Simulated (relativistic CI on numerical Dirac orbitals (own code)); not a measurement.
Radial parameters of Og16+

Calculated at this level of theory: Dirac-Coulomb-Breit CI, KLI orbitals optimised for each configuration, model QED, unscaled Slater integrals (own radial code, finite nucleus).

Slater integrals F^k, G^k are unscaled and averaged over j, outside the closed core [Xe] 4f14 5d10 5f14 6s2; ζ comes from projecting the Hamiltonian with its Breit term on Σ l·s of the shell.

- 6p⁶6d²: F^2(6d,6d) = 96841, F^4(6d,6d) = 67383, ζ(6d) = 30596 cm⁻¹; <r>(6d) = 1.114, <r^2>(6d) = 1.38 (bohr units).
- 6p⁶6d7s: ζ(6d) = 30872, G^2(6d,7s) = 45473 cm⁻¹; <r>(6d) = 1.113, <r^2>(6d) = 1.377, <r>(7s) = 1.414, <r^2>(7s) = 2.205 (bohr units).
- 6p⁶6d6f: ζ(6d) = 30930, F^2(6d,6f) = 80896, F^4(6d,6f) = 54238, G^1(6d,6f) = 92813, G^3(6d,6f) = 59611, G^5(6d,6f) = 43847, ζ(6f) = 3822 cm⁻¹; <r>(6d) = 1.113, <r^2>(6d) = 1.378, <r>(6f) = 1.366, <r^2>(6f) = 2.085 (bohr units).

Problem. Give the Racah parameters of the d shell in 6p⁶6d².

Solution. B = F²/49 − 5F⁴/441 = 1212 cm⁻¹ and C = 35F⁴/441 = 5348 cm⁻¹.

Averages of the first 10 configurations, taken without configuration mixing, which lowers the lowest level and can move excited configurations by several eV; other configurations of the list can lie among them:

```tsv
Configuration	Parity	States	Average energy above the lowest level (eV)
6p⁶6d²	even	45	13.4
6p⁶6d7s	even	20	48.3
6p⁶6d6f	odd	140	94.7
6p⁶7s²	even	1	84.9
6p⁵6d³	odd	720	116.7
6p⁶5g²	even	153	165.7
6p⁶6f²	even	91	177.3
6p⁶6d5g	even	180	88.7
6p⁶6d7p	odd	60	89.2
6p⁶5g7s	even	36	123.0
```

The calculation behind this took 3.5 s of wall time on one thread of Arm Neoverse N1. The host was shared with other jobs, which can slow a run.
